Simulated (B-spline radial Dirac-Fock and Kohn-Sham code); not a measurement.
# Fr 4f5/2: cross section and angular parameters

System: the Fr atom, configuration 1s2 2s2 2p6 3s2 3p6 3d10 4s2 4p6 4d10 4f14 5s2 5p6 5d10 6s2 6p6 7s1; threshold 268.0 eV (tabulated edge). These are calculated numbers from a B-spline atomic structure program; the model is Dirac-Hartree-Slater photoionisation with a Latter tail; cross sections with all multipoles, angular parameters from the dipole term and its interference with E2.

For linearly polarised light dσ/dΩ = σ/(4π) [1 + β P₂(cos θ) + (δ + γ cos²θ) sin θ cos φ], with θ from the polarisation vector and φ the angle between the beam and the projection of the electron momentum on the plane normal to the polarisation.

| hν (eV) | σ (kb) | β | γ | δ |
| --- | --- | --- | --- | --- |
| 300 | 135 | 1.726 | 0.097 | -0.002 |
| 332 | 486 | 1.455 | 0.037 | 0.002 |
| 369 | 1140 | 0.684 | 0.003 | 0.004 |
| 454 | 1840 | 0.312 | -0.016 | 0.006 |
| 642 | 1410 | 0.489 | -0.027 | 0.016 |
| 675 | 1310 | 0.527 | -0.027 | 0.019 |
| 1150 | 412 | 0.877 | 0.025 | 0.047 |
| 1253.6 | 329 | 0.917 | 0.046 | 0.053 |
| 1486.9 | 206 | 0.983 | 0.101 | 0.066 |
| 2000 | 85.3 | 1.053 | 0.241 | 0.090 |
| 2300 | 54.9 | 1.067 | 0.326 | 0.104 |
| 2984.4 | 23.2 | 1.068 | 0.515 | 0.133 |
| 3340 | 15.8 | 1.058 | 0.606 | 0.147 |
| 4250 | ? | ? | ? | ? |
| 4770 | 4.41 | 0.998 | 0.923 | 0.204 |
| 6710 | 1.21 | 0.910 | 1.242 | 0.278 |
| 7490 | 0.784 | 0.877 | 1.346 | 0.306 |
| 8410 | 0.494 | 0.842 | 1.453 | 0.340 |

**Question.** Give the values at 4250 eV.

**Answer.** σ = 6.72 kb, β = 1.022, γ = 0.817, δ = 0.184.
